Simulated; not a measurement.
Neutral astatine inside a hard spherical wall (all orbitals vanish at R), configuration held at [Hg] 6p5 and not refilled when levels cross. All-electron calculation, scalar-relativistic Kohn-Sham, r2SCAN, spin-unpolarised, spherical densities, finite nucleus; meta-GGA in the generalised Kohn-Sham scheme; Fermi nuclear charge, rms radius 5.5391 fm. Program: a radial shooting solver on a logarithmic mesh with Libxc functionals. Eigenvalues in eV, with the zero of energy where the potential of the charges vanishes at infinity; a dash marks a level that is unbound or too diffuse for the functional's potential to be trusted. A positive occupied level is held by the wall or, in an anion where self-interaction has pushed it up, behind a barrier. The pressure on the wall is -dE/dV.

R (bohr) = free: E (hartree) -22862.6615; kinetic (hartree) 26102.702; e(5p) -119.58; e(5d) -40.620; e(6s) -19.959; e(6p) -6.933; e(7s, empty) -; e(6d, empty) -; pressure (GPa) 0
R (bohr) = 20: E (hartree) -22862.6615; kinetic (hartree) 26102.702; e(5p) -119.58; e(5d) -40.620; e(6s) -19.959; e(6p) -6.933; e(7s, empty) -; e(6d, empty) -; pressure (GPa) < 0.0001
R (bohr) = 15: E (hartree) -22862.6615; kinetic (hartree) 26102.702; e(5p) -119.58; e(5d) -40.620; e(6s) -19.959; e(6p) -6.933; e(7s, empty) -0.041; e(6d, empty) 1.543; pressure (GPa) < 0.0001
R (bohr) = 10: E (hartree) -22862.6614; kinetic (hartree) 26102.704; e(5p) -119.57; e(5d) -40.611; e(6s) -19.952; e(6p) -6.926; e(7s, empty) 0.510; e(6d, empty) 2.581; pressure (GPa) 0.00334
R (bohr) = 8: E (hartree) -22862.6598; kinetic (hartree) 26102.720; e(5p) -119.48; e(5d) -40.520; e(6s) -19.874; e(6p) -6.852; e(7s, empty) 1.532; e(6d, empty) 3.514; pressure (GPa) 0.0922
R (bohr) = 7: E (hartree) -22862.6542; kinetic (hartree) 26102.768; e(5p) -119.26; e(5d) -40.305; e(6s) -19.694; e(6p) -6.675; e(7s, empty) 2.790; e(6d, empty) 4.402; pressure (GPa) 0.503
R (bohr) = 6: E (hartree) -22862.6308; kinetic (hartree) 26102.935; e(5p) -118.62; e(5d) -39.680; e(6s) -19.188; e(6p) -6.145; e(7s, empty) 5.465; e(6d, empty) 6.069; pressure (GPa) 2.88
R (bohr) = 5: E (hartree) -22862.5307; kinetic (hartree) 26103.540; e(5p) -116.87; e(5d) -37.978; e(6s) -17.839; e(6p) -4.580; e(7s, empty) 11.799; e(6d, empty) 9.695; pressure (GPa) 18.0
R (bohr) = 4: E (hartree) -22862.0718; kinetic (hartree) 26105.860; e(5p) -112.22; e(5d) -33.563; e(6s) -14.148; e(6p) 0.225; e(7s, empty) 28.629; e(6d, empty) 18.887; pressure (GPa) 135
R (bohr) = 3: E (hartree) -22859.5788; kinetic (hartree) 26116.616; e(5p) -99.485; e(5d) -21.773; e(6s) -1.451; e(6p) 17.672; e(7s, empty) 81.246; e(6d, empty) 47.631; pressure (GPa) 1440

Cost: 10 timed runs behind this took 0.18 to 0.2 s of wall time each (median 0.19 s), on one thread (processor not recorded).
